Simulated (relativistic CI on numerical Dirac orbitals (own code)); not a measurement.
# Radial parameters of Rg⁷⁺

Method of calculation: Dirac-Coulomb-Breit CI, separate exchange-only KLI orbitals for each configuration, model QED (radiative potential, 1s self-energy scaled to tabulated hydrogen-like ionisation energies up to Z = 110 and extrapolated), unscaled Slater integrals (own radial code, finite nucleus).

Slater integrals F^k, G^k are unscaled and averaged over j, outside the closed core [Xe] 4f14 5d10 5f14 6s2; ζ comes from projecting the Hamiltonian with its Breit term on Σ l·s of the shell.

- 6p6 6d4: F^2(6d,6d) = 72868, F^4(6d,6d) = 49908, ζ(6d) = 12150 cm⁻¹; <r>(6d) = 1.485, <r^2>(6d) = 2.466 (bohr units).
- 6p6 6d3 7s: F^2(6d,6d) = 73070, F^4(6d,6d) = 50044, ζ(6d) = 12442, G^2(6d,7s) = 36733 cm⁻¹; <r>(6d) = 1.479, <r^2>(6d) = 2.449, <r>(7s) = 1.933, <r^2>(7s) = 4.127 (bohr units).
- 6p6 6d3 6f: F^2(6d,6d) = 73326, F^4(6d,6d) = 50234, ζ(6d) = 12649, F^2(6d,6f) = 47327, F^4(6d,6f) = 29458, G^1(6d,6f) = 47774, G^3(6d,6f) = 30304, G^5(6d,6f) = 21954, ζ(6f) = 540.89 cm⁻¹; <r>(6d) = 1.474, <r^2>(6d) = 2.432, <r>(6f) = 2.236, <r^2>(6f) = 5.609 (bohr units).

(1) Give the Racah parameters of the d shell in 6p6 6d4.

In this model ζ of a weakly bound d, f or g electron outside closed shells comes out too small, for d by up to a factor of two or three and at times with the wrong sign; that of an outer p electron is too small as well.

Averages of the first 10 configurations, taken without configuration mixing, which lowers the lowest level and can move excited configurations by several eV; other configurations of the list can lie among them:

```csv
Configuration,Parity,States,Average energy above the lowest level (eV)
6p6 6d4,even,210,10.5
6p6 6d3 7s,even,240,20.3
6p6 6d3 6f,odd,1680,53.7
6p6 6d2 7s 7p,odd,540,49.4
6p6 6d3 7p,odd,720,39.0
6p5 6d5,odd,1512,76.2
6p6 6d2 6f 7s,odd,1260,64.8
6p6 6d3 6g,even,2160,82.4
6p6 6d3 7d,even,1200,58.0
6p6 6d3 8s,even,240,59.3
```

## Answers

(1) B = F²/49 − 5F⁴/441 = 921 cm⁻¹ and C = 35F⁴/441 = 3961 cm⁻¹.

Timing: the calculation behind this took 3.6 s of wall time on one thread of Arm Neoverse V2. The host was shared with other jobs, which can slow a run.
